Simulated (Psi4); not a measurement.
Intended: IK (SMILES [K][I]), singlet, at a GFN2-xTB geometry (such geometries of metal compounds can be far from the true shape) (all electrons, no relativity), Psi4 with BLYP/3-21G.

Input for Psi4:
```
memory 2 GB

molecule {
0 1
K    -0.00000000   -0.00000000   -2.32381628
Ix     0.00000000    0.00000000    0.83306621
}

set basis 3-21g
set scf_type pk

energy('blyp')
print_variables()
```

It wrote (shortened):

```
Traceback (most recent call last):
  File "psi4", line 375, in <module>
  File "<string>", line 15, in <module>
  File "site-packages/psi4/driver/molutil.py", line 285, in geometry
  File "site-packages/qcelemental/molparse/from_string.py", line 277, in from_string
  File "site-packages/qcelemental/molparse/from_arrays.py", line 97, in from_input_arrays
  File "site-packages/qcelemental/molparse/from_arrays.py", line 356, in from_arrays
  File "site-packages/qcelemental/molparse/from_arrays.py", line 678, in validate_and_fill_nuclei
  File "site-packages/qcelemental/molparse/nucleus.py", line 301, in reconcile_nucleus
  File "site-packages/qcelemental/molparse/nucleus.py", line 167, in offer_element_symbol
  File "site-packages/qcelemental/periodic_table.py", line 185, in to_Z
  File "site-packages/qcelemental/periodic_table.py", line 93, in _resolve_atom_to_key
  File "site-packages/qcelemental/periodic_table.py", line 84, in resolve_eliso

qcelemental.exceptions.NotAnElementError: Ix

Printing out the relevant lines from the Psithon --> Python processed input file:
    from psi4.driver.wrapper_database import database, db, DB_RGT, DB_RXN
    from psi4.driver.wrapper_autofrag import auto_fragments
    psi4_io = core.IOManager.shared_object()
    core.set_memory_bytes(2000000000)

--> geometry("""
    0 1
    K    -0.00000000   -0.00000000   -2.32381628
    Ix     0.00000000    0.00000000    0.83306621
    """)
    core.IO.set_default_namespace("")

!--------------------------------!
!                                !
!  Ix                            !
!                                !
!--------------------------------!
```

**Question.** Find the mistake and give the fix.

**Answer.** The element symbol of atom 2 was typed as Ix. The program stops before any SCF cycle: `qcelemental.exceptions.NotAnElementError: Ix`. Mend: type I.
```diff
-Ix     0.00000000    0.00000000    0.83306621
+  I     0.00000000    0.00000000    0.83306621
 }
```
The mended run converges to -7487.52026 Eh.
